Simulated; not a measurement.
Relaxations of different proposals for one formula. BeHCl. Multiplicity 1 throughout.

Level of theory: frozen-core CCSD(T)/def2-TZVP, restricted.

```
      start  first stationary point     final structure  point group  ΔE (kcal/mol)
-  --------  ----------------------  ------------------  -----------  -------------
A  bent 150                 minimum  same bonds, linear          C∞v            0.0
B  bent 120                 minimum  same bonds, linear          C∞v            0.0
C   bent 90                 minimum  same bonds, linear          C∞v            0.0
D    linear                 minimum  same bonds, linear          C∞v            0.0
```

ΔE is the electronic energy of the final structure above the lowest one found. Bonds are judged by distance (1.2 times the sum of covalent radii, 1.32 for bridging hydrogen, 1.5 where pieces are held stiffly; atoms across a flat four-ring of two O, N, S or halogen bridges, and doubly bridged s-block atoms, are not joined). These are local relaxations, not a global search.
Frozen core orbitals: 5, fewer than the noble-gas cores hold.
